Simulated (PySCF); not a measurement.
A species of formula C5H13OPSi has this rotational fingerprint, computed with PBE0/pcSseg-1 in PySCF (dipole) on a GFN2-xTB geometry, gas phase:

| Property | Result |
| --- | --- |
| Rotational constants | A = 3042, B = 443.4, C = 406.7 MHz |
| Dipole components | \|μa\| = 1.08 D, \|μb\| = 1.24 D, \|μc\| = 0.80 D |
| Inertial defect | -63.12 u·Å² |
| κ | -0.97 |

**Question.** Which structure is it? (One computed conformer of each.)
A. `[CH3:1][O:2][CH2:3][P:4]([SiH3:5])[CH:6]1[CH2:7][CH2:8]1` with C1–O2–C3–P4 176°, O2–C3–P4–Si5 -34°, C3–P4–C6–C7 106°
B. `[CH3:1][CH2:2]/[CH:3]=[CH:4]/[CH2:5][O:6][SiH2:7][PH2:8]` with C1–C2–C3–C4 0°, C3–C4–C5–O6 120°, C4–C5–O6–Si7 166°, C5–O6–Si7–P8 177°, O6–Si7–P8–H 176° and 83°
C. `[CH3:1][P:2]1(=[O:3])[CH2:4][CH2:5][SiH2:6][CH2:7][CH2:8]1` with C1–P2–C4–C5 180°, P2–C4–C5–Si6 -62°, C4–C5–Si6–C7 53°, C5–Si6–C7–C8 -53°
D. `[SiH3:1][CH2:2][P:3]1[CH2:4][CH2:5][O:6][CH2:7][CH2:8]1` with Si1–C2–P3–C4 -170°, C2–P3–C4–C5 156°, P3–C4–C5–O6 -65°, C4–C5–O6–C7 66°, C5–O6–C7–C8 -66°

**Answer.** B. It is CC/C=C/CO[SiH2]P, a near-prolate asymmetric top, point group C1. The candidates at the same level (rigid rotor, commonest isotopes):

```tsv
SMILES	A (MHz)	B (MHz)	C (MHz)	μa (D)	μb (D)	μc (D)	Δ (u·Å²)	point group	rotor
COCP([SiH3])C1CC1	1874	991.9	784.4	1.23	1.99	0.51	-134.94	C1	asymmetric top
CC/C=C/CO[SiH2]P	3042	443.4	406.7	1.08	1.24	0.80	-63.12	C1	near-prolate asymmetric top
CP1(=O)CC[SiH2]CC1	2366	1136	980.6	0.25	0.00	3.49	-143.15	Cs	asymmetric top
[SiH3]CP1CCOCC1	3271	767.8	673.3	0.50	0.50	0.45	-62.19	C1	near-prolate asymmetric top
```

`[SiH3]CP1CCOCC1` has B 73 % too high; `COCP([SiH3])C1CC1` has B 124 % too high; `CP1(=O)CC[SiH2]CC1` has B 156 % too high. No structure here is proved a minimum.

Time and hardware: 4 timed runs behind this (PBE0/pcSseg-1 NMR shielding; inputs of 21 atoms) took 40 s to 1.9 min of wall time each, on one thread of various Arm Neoverse and Intel Xeon processors (where recorded). Some hosts were shared, so the times are rough.
